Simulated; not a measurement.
Values are calculated unless marked as measured or tabulated.
Task: These are the eigenvalues of the occupied orbitals of an atom or ion with whole-number occupations (hartree). Code: a radial shooting solver on a logarithmic mesh with Libxc functionals. Model: scalar-relativistic Kohn-Sham, SCAN, spin-polarised, spherical densities, finite nucleus; meta-GGA in the generalised Kohn-Sham scheme; Fermi nuclear charge, rms radius of each element as measured or else 0.836 A^(1/3) + 0.57 fm.

orbital  eigenvalue
1s up     -4600.332
1s down   -4599.410
2s up     -1110.106
2s down   -1108.617
2p up     -977.3428
2p down   -975.6323

Which element is it, and in what charge state? The configuration may be excited. Open shells, if any, are filled with parallel spins first.

Result: Z = 92, uranium, charge +83: U83+ in [He] 2s2 2p5. The list shows which subshells hold electrons but not how many an open one holds; the 1s level, -4600.3 hartree, gives Z - s = 95.9 by -(Z - s)^2/2, which with screening and relativity narrows Z to a few neighbours, and the depths of the outer levels then fix element, charge and occupations together.

Timing: the run behind this needed 0.12 s of wall time on one thread (processor not recorded).
